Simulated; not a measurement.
Rf I, 104 electrons, occupied as [Rn] 5f14 6d2 7s2 (the NIST ground configuration). All-electron calculation, Dirac Kohn-Sham, PBE, spin-unpolarised, spherical densities, point nucleus; open shells are shared between the two j in proportion to 2j + 1. Program: a radial shooting solver on a logarithmic mesh with Libxc functionals. Some entries of the table are withheld. Estimate them.

orbital  occ.  eigenvalue (eV)  <r^2> (bohr^2)
1s1/2       2        -157785.1       0.0001798
2s1/2       2        -30953.83        0.002595
2p1/2       2              (1)        0.001733
2p3/2       4              (2)        0.002888
3s1/2       2        -8105.136         0.01696
3p1/2       2        -7646.379         0.01505
3p3/2       4        -5932.035         0.02106
3d3/2       4        -5255.121         0.01555
3d5/2       6        -4937.757         0.01710
4s1/2       2        -2208.209         0.07693
4p1/2       2              (3)         0.07566
4p3/2       4              (4)          0.1007
4d3/2       4              (5)         0.09712
4d5/2       6              (6)          0.1045
4f5/2       6        -695.3869             (7)
4f7/2       8        -672.1900             (8)
5s1/2       2        -522.7338          0.3084
5p1/2       2              (9)          0.3266
5p3/2       4             (10)          0.4350
5d3/2       4        -179.4458          0.5147
5d5/2       6        -160.9877          0.5578
6s1/2       2         -77.0288           1.457
6p1/2       2         -49.4525           1.789
6p3/2       4         -29.0000           2.685
5f5/2       6         -18.7459           1.042
5f7/2       8         -15.7667           1.118
7s1/2       2          -5.8840           12.21
6d3/2     0.8             (11)           8.719
6d5/2     1.2             (12)           11.24

Answer. 
(1) 2p1/2 eigenvalue (eV): -29930.33
(2) 2p3/2 eigenvalue (eV): -22719.80
(3) 4p1/2 eigenvalue (eV): -1995.629
(4) 4p3/2 eigenvalue (eV): -1522.094
(5) 4d3/2 eigenvalue (eV): -1200.572
(6) 4d5/2 eigenvalue (eV): -1118.928
(7) 4f5/2 <r^2> (bohr^2): 0.09259
(8) 4f7/2 <r^2> (bohr^2): 0.09595
(9) 5p1/2 eigenvalue (eV): -433.4335
(10) 5p3/2 eigenvalue (eV): -306.5906
(11) 6d3/2 eigenvalue (eV): -2.7077
(12) 6d5/2 eigenvalue (eV): -1.8365

Run time: the run behind this took 0.35 s (wall time) on one thread (processor not recorded).
